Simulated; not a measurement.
Geometry optimisation, DFT PBE, scalar-relativistic, plane waves, PAW.

The input (input.yaml):

```yaml
crystal:
  lattice:
    - [7.398, 0.0, 0.0]
    - [-3.699, 6.406856, 0.0]
    - [0.0, 0.0, 11.0]
  atoms:
    - { symbol: C, position: [0.0, 0.0, 0.0909091] }
    - { symbol: C, position: [0.2222222, 0.1111111, 0.0909091] }
    - { symbol: C, position: [0.0, 0.3333333, 0.0909091] }
    - { symbol: C, position: [0.2222222, 0.4444444, 0.0909091] }
    - { symbol: C, position: [0.0, 0.6666667, 0.0909091] }
    - { symbol: C, position: [0.2222222, 0.7777778, 0.0909091] }
    - { symbol: C, position: [0.3333333, 0.0, 0.0909091] }
    - { symbol: C, position: [0.5555556, 0.1111111, 0.0909091] }
    - { symbol: C, position: [0.3333333, 0.3333333, 0.0909091] }
    - { symbol: C, position: [0.5555556, 0.4444444, 0.0909091] }
    - { symbol: C, position: [0.3333333, 0.6666667, 0.0909091] }
    - { symbol: C, position: [0.5555556, 0.7777778, 0.0909091] }
    - { symbol: C, position: [0.6666667, 0.0, 0.0909091] }
    - { symbol: C, position: [0.8888889, 0.1111111, 0.0909091] }
    - { symbol: C, position: [0.6666667, 0.3333333, 0.0909091] }
    - { symbol: C, position: [0.8888889, 0.4444444, 0.0909091] }
    - { symbol: C, position: [0.6666667, 0.6666667, 0.0909091] }
    - { symbol: C, position: [0.8888889, 0.7777778, 0.0909091] }
    - { symbol: C, position: [0.7917575, 0.3738576, 0.2181818], spin: 1.0 }
    - { symbol: H, position: [0.7489487, 0.4866533, 0.2509091] }
    - { symbol: H, position: [0.6794714, 0.2179287, 0.2509091] }
    - { symbol: H, position: [0.9472679, 0.4158956, 0.2509091] }
magnetization:
  spin_polarized: true
basis:
  ecutwfc: 420.0
kpoints:
  mp_grid: { grid: [2, 2, 1] }
hamiltonian:
  xc: pbe
scf:
  occupations: { method: fermi_dirac, width: 0.05 }
  lower_state_search: "off"
relax:
  f_tol: 0.03
  max_steps: 60
  adjacent_minimum: "off"
```

Launched with:

```bash
$ dft run input.yaml --threads 2 --pin off --max-ram 5120MiB --backend cpu --events-out ev --progress --plain --runs-dir out
```

**Question.** Where does it end, and by what steps?

**Answer.** It converged. Limits of this set-up: coarse k mesh, slab without dipole correction, a typed lattice constant that wasn't relaxed here. After 10 steps the energy has fallen by 3.553 eV; H21 moved furthest, 0.89 Å. Parted: C15–C19 (1.62 → 2.46 Å).

| step | energy less start (eV) | largest force component (eV/Å) | accepted |
| --- | --- | --- | --- |
| 0 | 0.0000 | 7.499 | yes |
| 1 | -1.5834 | 3.957 | yes |
| 2 | -2.2921 | 1.970 | yes |
| 3 | -2.8216 | 1.579 | yes |
| 4 | -3.3045 | 1.645 | yes |
| 5 | -3.4178 | 1.284 | yes |
| 6 | -3.5398 | 0.661 | yes |
| 7 | -3.5449 | 0.201 | yes |
| 8 | -3.5528 | 0.084 | yes |
| 9 | -3.5533 | 0.045 | yes |
| 10 | -3.5534 | 0.002 | yes |

```xyz
22
Lattice="7.3980 0.0000 0.0000 -3.6990 6.4069 0.0000 0.0000 0.0000 11.0000" Properties=species:S:1:pos:R:3
C -0.080 -0.081 0.791
C 1.150 0.629 0.780
C -1.293 2.040 0.931
C -0.084 2.758 0.851
C -2.549 4.214 0.931
C -1.323 4.903 0.851
C 2.380 -0.081 0.791
C 3.611 0.634 0.851
C 1.150 2.049 0.791
C 2.385 2.758 0.851
C -0.082 4.189 0.877
C 1.150 4.901 0.872
C 4.849 -0.084 0.877
C 6.088 0.634 0.851
C 3.594 2.040 0.931
C 4.849 2.765 1.332
C 2.382 4.189 0.877
C 3.623 4.903 0.851
C 4.849 2.765 2.922
H 3.953 3.281 3.290
H 4.849 1.731 3.290
H 5.743 3.282 3.291
```

Whether the end is a true minimum wasn't checked by a vibrational analysis.

Run time: 110 s on 2 threads of Arm Neoverse V1 (shared host), peak memory 0.88 GiB.
